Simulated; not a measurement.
The mean radii <r> (bohr) of the occupied orbitals of an atom or ion are listed with their occupations. Calculated with a radial shooting solver on a logarithmic mesh with Libxc functionals: Dirac Kohn-Sham, PBEsol, spin-unpolarised, spherical densities, point nucleus.

| orbital | occ. | <r> |
|---|---|---|
| 1s1/2 | 2 | 0.008829 |
| 2s1/2 | 2 | 0.03631 |
| 2p1/2 | 2 | 0.02788 |
| 2p3/2 | 4 | 0.04239 |
| 3s1/2 | 2 | 0.09747 |
| 3p1/2 | 2 | 0.09005 |
| 3p3/2 | 4 | 0.1160 |
| 3d3/2 | 4 | 0.09855 |
| 3d5/2 | 6 | 0.1053 |
| 4s1/2 | 2 | 0.2097 |
| 4p1/2 | 2 | 0.2056 |
| 4p3/2 | 4 | 0.2523 |
| 4d3/2 | 4 | 0.2432 |
| 4d5/2 | 6 | 0.2550 |
| 4f5/2 | 6 | 0.2338 |
| 4f7/2 | 8 | 0.2393 |
| 5s1/2 | 2 | 0.4119 |
| 5p1/2 | 2 | 0.4182 |
| 5p3/2 | 4 | 0.5074 |
| 5d3/2 | 4 | 0.5310 |
| 5d5/2 | 6 | 0.5559 |
| 6s1/2 | 2 | 0.8184 |
| 6p1/2 | 2 | 0.8655 |
| 5f5/2 | 6 | 0.6205 |
| 5f7/2 | 8 | 0.6350 |
| 6p3/2 | 4 | 1.082 |
| 6d3/2 | 4 | 1.312 |
| 6d5/2 | 6 | 1.400 |
| 7s1/2 | 2 | 1.871 |
| 7p1/2 | 2 | 2.212 |
| 7p3/2 | 3 | 3.179 |

Name the element and its charge. Open shells, if any, fill j = l - 1/2 first.

Answer. Z = 117, tennessine, charge 0: Ts in [Rn] 5f14 6d10 7s2 7p5. The 1s radius gives Z: for a bare nucleus <r> = (2 gamma + 1)/(2Z) with gamma = sqrt(1 - (Z/c)^2), 0.008723 bohr for Z = 117, and screening makes it slightly larger (0.008829 here). The occupations add up to 117, and the charge is Z minus that.

Timing: the run behind this took 0.21 s of wall time on one thread (processor not recorded).
